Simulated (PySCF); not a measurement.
Structure problem from calculated spectra and properties.

Formula: C7H10N; charge +1.

* Couplings: largest of the computed one-bond spin–spin couplings (means over like bonds): 13C–1H +185.4 (×2), 13C–1H +180.8, 13C–1H +140.0 (×6), 15N–1H -96.4, 13C–13C +65.3 (×2), 13C–13C +58.4 (×2), 13C–13C +49.2 (×2), 15N–13C -13.3 (×2) Hz [B3LYP/pcJ-1, spin–dipole term left out for some pairs]
* 13C NMR: chemical shifts (computed TMS as zero) by class: 159.5 (2 C), 155.5 (1 C), 132.1 (2 C), 23.1 (2 C) ppm [GIAO PBE0/pcSseg-1]
* UV, strongest line: among the 10 lowest singlet transitions: S4 at 7.18 eV (173 nm, f = 0.440) [TDDFT PBE0/def2-SVPD]
* 1H NMR: chemical shifts (computed TMS as zero) by class: 9.42 (1 H), 8.71 (1 H), 7.91 (2 H), 3.04 (6 H) ppm [GIAO PBE0/pcSseg-1]
* UV, first state: lowest singlet excitation: 5.18 eV (239 nm, f = 0.186) [TDDFT PBE0/def2-SVPD]
* Triplet: lowest triplet excitation (Tamm–Dancoff): 3.81 eV [TDA PBE0/def2-SVPD]
* XPS: C1s 295.3 (×2), C1s 295.5 (×2), C1s 295.8, C1s 296.9 (×2), N1s 412.1 eV [ΔSCF SCAN, pcX-2 on the ionised atom, pcseg-1 elsewhere, spin-free X2C]
* Rotational structure: rotational constants A, B, C: 3.481, 1.859, 1.230 GHz [PBE0-D3(BJ)/def2-SVP]

Electronic properties: PySCF, gas phase, density fitting. Levels stand in brackets. Isolated species at its PBE0-D3(BJ)/def2-SVP geometry, gas phase. NMR classes are plain means over equivalent atoms (diastereotopic ones count apart unless rotation or inversion swaps them), as if these changed places fast.

**Question.** Propose a structure and show how it fits.

**Answer.** Numbering: `[CH3:1][c:2]1[cH:3][cH:4][cH:5][c:6]([CH3:7])[nH+:8]1`. 7 carbons fall into 4 classes; from least to most shielded: substituted aromatic carbon [C2/C6] (159.5 ppm, 2 C), aromatic CH carbon [C4] (155.5 ppm), aromatic CH carbon [C3/C5] (132.1 ppm, 2 C), benzylic-type carbon [C1/C7] (23.1 ppm, 2 C). Hydrogen classes from least to most shielded: 1 H on a pyridinium-type nitrogen, N8 (9.42 ppm), 1 H on an aromatic CH carbon, C4 (8.71 ppm), 2 H on 2 aromatic CH carbons, C3/C5 (7.91 ppm), 6 H on 2 benzylic-type carbons, C1/C7 (3.04 ppm, a mean of values up to 1.1 ppm apart in this geometry). The couplings run between: +185.4 Hz, aromatic CH carbon [C3] and its hydrogen (with 1 like pair); +180.8 Hz, aromatic CH carbon [C4] and its hydrogen; +140.0 Hz, benzylic-type carbon [C1] and its hydrogen (with 5 like pairs); -96.4 Hz, pyridinium-type nitrogen [N8] and its hydrogen; +65.3 Hz, substituted aromatic carbon [C2] and aromatic CH carbon [C3] (with 1 like pair); +58.4 Hz, aromatic CH carbon [C3] and aromatic CH carbon [C4] (with 1 like pair); +49.2 Hz, benzylic-type carbon [C1] and substituted aromatic carbon [C2] (with 1 like pair); -13.3 Hz, pyridinium-type nitrogen [N8] and substituted aromatic carbon [C2] (with 1 like pair). The core levels belong to: C1s 295.3 eV, aromatic CH carbon [C3/C5]; C1s 295.5 eV, benzylic-type carbon [C1/C7]; C1s 295.8 eV, aromatic CH carbon [C4]; C1s 296.9 eV, substituted aromatic carbon [C2/C6]; N1s 412.1 eV, pyridinium-type nitrogen [N8]. The hole state at 296.9 eV has ⟨S²⟩ = 0.84 against 0.75, so that value is less sure. The hole state at 295.8 eV has ⟨S²⟩ = 0.83 against 0.75, so that value is less sure. S1 is mainly HOMO→LUMO (weight 0.91); the largest Löwdin shares of the orbital it empties are 0.18 on each of 2 atoms of one kind (aromatic CH carbon) and 0.17 on each of 2 atoms of one kind (substituted aromatic carbon), of the orbital it fills 0.25 on an aromatic CH carbon, 0.18 on the pyridinium-type nitrogen and 0.15 on each of 2 atoms of one kind (substituted aromatic carbon). By its constants the optimised geometry is an asymmetric top. Structure: 2,6-dimethylpyridinium (`c1([nH+]c(ccc1)C)C`). The assignments are read from this structure; whether some other isomer fits the data as well wasn't checked.

Run times: 5 timed runs behind this (inputs of 18 atoms) needed 24 s to 1.8 min of wall time each (median 79 s), on one thread of Arm Neoverse V1. Of these: PBE0/pcSseg-1 NMR shielding, 24 s; PBE0-D3(BJ)/def2-SVP geometry optimisation, 79 s; B3LYP/pcJ-1 indirect spin-spin coupling, 94 s; TDDFT PBE0/def2-SVPD, 1.8 min. Each time covers all that its run computed. The hosts were shared, so the times are rough.
